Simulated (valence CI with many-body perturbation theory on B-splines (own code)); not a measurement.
The numbers below are computed, except where a source is named.
**Level structure of Sg55+**

Method: valence CI with perturbative core correlation (CI+MBPT): five valence electrons over a frozen Dirac-Fock core [Kr] 4d10, radial functions for each j: 7 s, 7 p, 7 d, 7 f, 4 g, 2 h, with the one-electron correlation potential Σ1 (screened to all orders), the two-electron term Σ2, the three-electron term Σ3, Breit, model QED; selected single and double excitations, second order for the rest, scaled by the run's own slope (own B-spline code, finite nucleus).

No measured spectrum was set against this ion. As an estimate, large intervals hold to a few tenths of a per cent, small ones and those within an open d or f shell to about a per cent. Among the levels kept, up to 920 cm⁻¹ of a level comes from second order outside the variational space, and about a tenth of that is noise between levels of different J, which matters for small intervals. Only levels of the ground parity were solved; by the run's estimate the other parity begins above the list, which can be wrong where configurations are misplaced. The start configuration was taken from a lighter ion of the sequence.

Levels 136 to 180 of 193, with energies above the lowest level, (4f5/2^5) J=5/2. "Leading %" is the weight of the configuration and term that name the level; weights of strongly mixed levels are sums over their largest components and can fall short. In the jj column 3d3/2^4 stands for four electrons in 3d with j = 3/2.

```
No.  Configuration  Term     J  E (cm⁻¹)  Leading %      g              Leading jj
136            4f5   4F°   3/2    979720         44  0.978  4f5/2^2 4f7/2^3 (95 %)
137            4f5   2I°  11/2    988250         50  1.062  4f5/2^2 4f7/2^3 (97 %)
138            4f5   4G°   5/2    998150         27  1.005  4f5/2^2 4f7/2^3 (91 %)
139            4f5   2K°  13/2    999710         43  1.021  4f5/2^2 4f7/2^3 (75 %)
140            4f5   2L°  15/2   1002500         32  1.089    4f5/2 4f7/2^4 (78 %)
141            4f5   2P°   1/2   1005300         46  0.482  4f5/2^2 4f7/2^3 (62 %)
142            4f5   4I°  13/2   1006800         35  1.069    4f5/2 4f7/2^4 (78 %)
143            4f5   2G°   7/2   1011000         44  1.045  4f5/2^2 4f7/2^3 (76 %)
144            4f5   4K°  17/2   1028200         46  1.099    4f5/2 4f7/2^4 (99 %)
145            4f5   2H°   9/2   1029200         42  1.051  4f5/2^2 4f7/2^3 (72 %)
146            4f5   2K°  15/2   1029400         70  1.056  4f5/2^2 4f7/2^3 (81 %)
147            4f5   4G°   7/2   1029600         32  1.028    4f5/2 4f7/2^4 (62 %)
148            4f5   2M°  19/2   1039300         44  1.072    4f5/2 4f7/2^4 (99 %)
149            4f5   2N°  21/2   1040300         52  1.050    4f5/2 4f7/2^4 (98 %)
150            4f5   4G°  11/2   1041500         35  1.172    4f5/2 4f7/2^4 (91 %)
151            4f5   2F°   5/2   1042600         72  0.936  4f5/2^2 4f7/2^3 (67 %)
152            4f5   4G°   7/2   1042800         42  1.006  4f5/2^2 4f7/2^3 (63 %)
153            4f5   2H°   9/2   1043400         24  1.064    4f5/2 4f7/2^4 (88 %)
154            4f5   2D°   3/2   1053500         46  1.069  4f5/2^2 4f7/2^3 (49 %)
155            4f5   4D°   5/2   1069700         33  1.218    4f5/2 4f7/2^4 (89 %)
156            4f5   4D°   1/2   1074400         50  0.523    4f5/2 4f7/2^4 (66 %)
157            4f5   2I°  13/2   1074800         43  1.078    4f5/2 4f7/2^4 (96 %)
158            4f5   4G°  11/2   1078900         35  1.085    4f5/2 4f7/2^4 (85 %)
159            4f5   2H°   9/2   1083600         32  1.037    4f5/2 4f7/2^4 (64 %)
160            4f5   2P°   3/2   1089300         33  1.205    4f5/2 4f7/2^4 (55 %)
161            4f5   2F°   7/2   1098100         50  1.089    4f5/2 4f7/2^4 (88 %)
162            4f5   2K°  15/2   1098200         54  1.038    4f5/2 4f7/2^4 (85 %)
163            4f5   2F°   5/2   1103500         50  0.958    4f5/2 4f7/2^4 (96 %)
164            4f5   2G°   9/2   1105400         42  1.037  4f5/2^2 4f7/2^3 (62 %)
165            4f5   2H°  11/2   1106400         57  1.076  4f5/2^2 4f7/2^3 (80 %)
166            4f5   2D°   3/2   1108100         32  1.302    4f5/2 4f7/2^4 (88 %)
167            4f5   2H°   9/2   1113000         38  0.995    4f5/2 4f7/2^4 (82 %)
168            4f5   2F°   5/2   1123400         24  1.117    4f5/2 4f7/2^4 (90 %)
169            4f5   2H°  11/2   1131900         53  1.053    4f5/2 4f7/2^4 (94 %)
170            4f5   2P°   3/2   1134500         47  1.024  4f5/2^2 4f7/2^3 (61 %)
171            4f5   2I°  13/2   1138400         29  1.063    4f5/2 4f7/2^4 (94 %)
172            4f5   4D°   7/2   1149000         20  1.132    4f5/2 4f7/2^4 (90 %)
173            4f5   2H°  11/2   1178100         55  1.052    4f5/2 4f7/2^4 (89 %)
174            4f5   4D°   7/2   1178300         27  1.127    4f5/2 4f7/2^4 (84 %)
175            4f5   2L°  17/2   1182300         56  1.044    4f5/2 4f7/2^4 (96 %)
176            4f5   2D°   5/2   1189400         46  1.041  4f5/2^2 4f7/2^3 (68 %)
177            4f5   2I°  13/2   1191400         49  1.051    4f5/2 4f7/2^4 (96 %)
178            4f5   4G°   9/2   1195900         26  1.140    4f5/2 4f7/2^4 (95 %)
179            4f5   2F°   7/2   1197200         57  1.076  4f5/2^2 4f7/2^3 (73 %)
180            4f5   2K°  15/2   1202600         52  1.056    4f5/2 4f7/2^4 (93 %)
```

Where two levels of one J and parity lie close, their mixing, g and order are uncertain.

Timing: the run behind this took 6 min (wall time) on one thread of Intel Xeon at 2.3 GHz. The host was shared, so the time is rough.
